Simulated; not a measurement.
The gradient vanishes at this geometry of Al(Me)2.

```xyz
9

Al     0.9235    -0.5365     1.0445
C      1.0691     0.0733    -1.0096
H      2.1378    -0.1495    -1.0725
H      0.8380     1.1301    -1.0916
H      0.4516    -0.5728    -1.6245
C     -1.1563    -0.0224     0.9102
H     -1.6425    -0.6624     0.1815
H     -1.2561     1.0401     0.7148
H     -1.3650    -0.2998     1.9471
```
Charge 0, spin multiplicity 4.

Minimum or saddle, according to r2SCAN/def2-TZVP, unrestricted?

Minimum. Vibrational wavenumbers (cm⁻¹): 142, 172, 174, 204, 396, 562 (the lowest ones). At this level the state lies 80.0 kcal/mol above the end found at multiplicity 2. At this point <S²> = 3.76.
